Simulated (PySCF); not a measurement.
**Calculated NMR parameters of CC1=C[C@H](F)CO1**

```yaml
Formula: C5H7FO
SMILES: CC1=C[C@H](F)CO1
InChI: InChI=1S/C5H7FO/c1-4-2-5(6)3-7-4/h2,5H,3H2,1H3/t5-/m0/s1
Point_group_of_the_computed_structure: C1
Degrees_of_unsaturation: 2
Carbon_signals: 5
Proton_signals: 5
```

Bonds (- single, = double, # triple, : aromatic): C1-C2 1.485 Å, C2=C3 1.333 Å, C3-C4 1.495 Å, C4-F5 1.393 Å, C4-C6 1.538 Å, C6-O7 1.422 Å, O7-C2 1.364 Å. C1 carries H8, H9, H10; C3 carries H11; C4 carries H12; C6 carries H13, H14. Stereochemistry as in CC1=C[C@H](F)CO1. H14 is cis to F5 on the ring; H13 is trans to F5 on the ring.

Computed data (PySCF 2.14): coordinates at the GFN2-xTB level, GIAO PBE0/pcSseg-1 shieldings. One averaged value for each set of equivalent atoms, no solvent model, one computed conformer, non-relativistic.

References, each an isolated molecule treated in the same way: 1H, 13C vs TMS; 19F against CFCl3; H2O for 17O.

```tsv
carbon	δC, type	δH (multiplicity)	HMBC from (2–3 bonds)	span of the C tensor (ppm)
C1	16.6, CH3	1.97 (s)	H11	31
C2	172.0, C	–	H12, H11, H14, H13, H8/H9/H10	174
C3	101.8, CH	5.19 (m)	H12, H14, H13, H8/H9/H10	141
C4	100.5, CH	6.12 (m)	H11, H14, H13	78
C6	79.5, CH2	H13 4.55 (m); H14 4.63 (m)	H12, H11	74
```

Other nuclei:
```tsv
atoms	nucleus	environment	δ (ppm)	σ (ppm)
F5	19F	fluorine on an sp3 carbon	-171.0	342.0
O7	17O	ether oxygen	153.8	182.3
```

- Carbon types of the structure: 1 × C, 2 × CH, 1 × CH2, 1 × CH3, which accounts for all hydrogens.
- δC 172.0: alkene carbon bearing oxygen; an sp2 carbon further deshielded by the attached heteroatom.
- δC 101.8: β carbon of an enol-ether or enamine type C=C; the O or N lone pair pushes π density onto this β carbon and shields it.
- δC 100.5: allylic sp3 CH bonded to F; pulled downfield by the heteroatom.
- δC 79.5: sp3 CH2 bonded to O; deshielded by the electronegative neighbour.
- δH 6.12: hydrogen on an allylic sp3 CH bonded to F; its carbon carries F, an electronegative neighbour.

Splittings by 19F in the carbon and heteronuclear signals aren't shown, as no couplings were computed. Shifts are as computed. Against solution values, carbons near 30 ppm lie about +3 ppm off and those near 130 ppm about +5 ppm. Of 1211 compounds with measured shifts, 218 miss one by over three times the rms of a fit or turn the order of signals round; such compounds aren't used in these exercises. Unscaled 19F shifts against computed CFCl3 carry errors that often reach 10 to 50 ppm. Experimental scales use liquid or dissolved standards, which lie at an offset from isolated H2O (liquid H2O: subtract about 36 ppm). No couplings were computed; multiplicities are counted from neighbouring protons, with m where these are inequivalent, close in shift, in a saturated or five-membered ring or joined by F or P, and br s for small geminal =CH2 splittings.

Run time: the PBE0/pcSseg-1 NMR shielding run behind this (14 atoms in its input) took 14 s on one thread (processor not recorded).
